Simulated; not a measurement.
Rn, configuration [Xe] 4f14 5d9 6s2 6p6 7s1 (not the ground configuration). All-electron calculation, Dirac Kohn-Sham, PBEsol, spin-unpolarised, spherical densities, finite nucleus; open shells fill j = l - 1/2 first; Fermi nuclear charge, rms radius 5.6915 fm. Program: a radial shooting solver on a logarithmic mesh with Libxc functionals.

Unscreened Slater integrals over Kohn-Sham orbitals (eV). Large and small components are both included. Empty in this configuration: 7p1/2.

integral,value
"F0(7s1/2,7s1/2)",4.4220
"F0(7s1/2,6p3/2)",5.5117
"G1(7s1/2,6p3/2)",0.58947
"F0(7s1/2,6p1/2)",5.5803
"G1(7s1/2,6p1/2)",0.34944
"F0(7s1/2,6s1/2)",5.6470
"G0(7s1/2,6s1/2)",0.18567
"F0(7s1/2,7p1/2)",3.6134
"G1(7s1/2,7p1/2)",2.1153
"F0(6p3/2,6p3/2)",10.306
"F2(6p3/2,6p3/2)",5.5694
"F0(6p3/2,6p1/2)",10.930
"G2(6p3/2,6p1/2)",5.6709
"F0(6p3/2,6s1/2)",11.547
"G1(6p3/2,6s1/2)",6.7595
"F0(6p3/2,7p1/2)",4.0554
"G2(6p3/2,7p1/2)",0.16580
"F0(6p1/2,6p1/2)",11.724
"F0(6p1/2,6s1/2)",12.539
"G1(6p1/2,6s1/2)",8.4444
"F0(6p1/2,7p1/2)",4.0843
"G0(6p1/2,7p1/2)",0.10730
"F0(6s1/2,6s1/2)",13.598
"F0(6s1/2,7p1/2)",4.1138
"G1(6s1/2,7p1/2)",0.17095
"F0(7p1/2,7p1/2)",3.1628

Cost: the calculation behind this took 0.22 s (wall time) on one thread (processor not recorded).
